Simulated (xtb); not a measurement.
xtb input:

```bash
xtb mol.xyz --gfn 1 --sp --chrg 1 --uhf 1
```
mol.xyz:
```
3

F     -1.18052945    -0.44662393     0.00012778
S      0.00107893     0.50509259    -0.00997059
F      1.17861135    -0.45131845     0.01759770
```

Question: What final total energy does it print?

Answer: -13.23701 Eh (GFN1-xTB).
